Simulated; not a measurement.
`C[Se][SiH3]` + `CC[Se][SiH3]` → `C[Se][Se][SiH3]` + `CC[SiH3]`  (redistribution)

Calculated with an electronic-structure code (gas phase, PBE0-D4/def2-TZVP geometries, no zero-point term in ΔE). CCSD(T)/CBS is the MP2 limit (def2-TZVPP, def2-QZVPP) plus CCSD(T) − MP2 in def2-TZVPP, frozen cores. Functionals use def2-TZVPP. HSE06 is defined as in plane-wave codes. For Se outer-core shells are correlated without core-valence functions, which leaves a few kJ/mol of doubt a bond. Scalar relativity is left out up to krypton. Each species was taken in one conformer, which may not be the lowest.

```csv
level,ΔE (kJ/mol),difference from CCSD(T)/CBS
PBE-D4,0.4,-8.1
B97M-V,2.7,-5.8
r2SCAN0-D4,6.5,-2.0
HSE06-D4,3.7,-4.8
r2SCANh,6.1,-2.4
CAM-B3LYP,4.2,-4.3
RPA@PBE/def2-TZVPP,10.1,1.6
CCSD/def2-SVP,7.2,-1.3
MP2/def2-TZVPP,12.7,4.2
CCSD/CBS(def2),9.1,0.6
CCSD(T)/CBS,8.5,0
```

Largest T1 diagnostic among the species: 0.010.

From PBE to PBE0 (25 % exact exchange), in def2-TZVPP and without D4, ΔE moves by +3.3 kJ/mol. Leaving LDA and LC-ωPBE aside and taking each functional with its dispersion term where it has one, the values, not all of them listed here, spread over 13.4 kJ/mol, from BLYP-D4 to PBE-QIDH.

CCSD(T)/CBS has its own doubt, a few kJ/mol and more with outer-core shells, so smaller differences from it don't rank the levels.

Wall-clock times of runs on species here (9 to 12 atoms): BLYP-D4/def2-TZVPP single point (4 runs), 2 to 4.4 s each; CCSD(T)/def2-TZVPP single point (4 runs), 73 s to 4.2 min each. They ran on 2 to 4 threads of Arm Neoverse V1 (where recorded). Some hosts were shared, so the times are rough. The program was a development build.
